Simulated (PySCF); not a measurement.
Constitutional and geometric isomers with formula C2H4S2. Gas-phase values, no solvent. One relaxed conformer stands for each flexible species; it need not be the lowest. Strings in code marks are SMILES.

Quantity: electronic energy of isomers of C2H4S2 relative to `CC(=S)S` (S–C–S–H torsion 0°), in kcal/mol.

Level 1: B3LYP/3-21G // PBE-D3(BJ)/def2-TZVP (PySCF)
Level 2: PBE/6-31G* // PBE-D3(BJ)/def2-TZVP (PySCF)
Level 3: HF/3-21G // PBE-D3(BJ)/def2-TZVP (PySCF)
Level 4: HF/6-31G* // PBE-D3(BJ)/def2-TZVP (PySCF)

```csv
species,level 1,level 2,level 3,level 4
`C1SCS1`,15.0,11.6,11.2,8.40
"`S=CCS` (S–C–C–S torsion 113°, C–C–S–H torsion 76°)",10.7,13.6,7.66,9.12
"`S/C=C\S` (H–S–C–C torsion 180°, C–C–S–H torsion -180°)",20.6,16.6,18.4,13.4
"`S/C=C/S` (H–S–C–C torsion 180°, C–C–S–H torsion 0°)",21.2,17.5,18.4,13.7
"`C=C(S)S` (S–C–S–H torsion 0°, S–C–S–H torsion 180°)",21.9,19.3,18.7,15.7
`CSC=S` (C–S–C–S torsion 180°),6.08,3.37,7.49,4.85
```
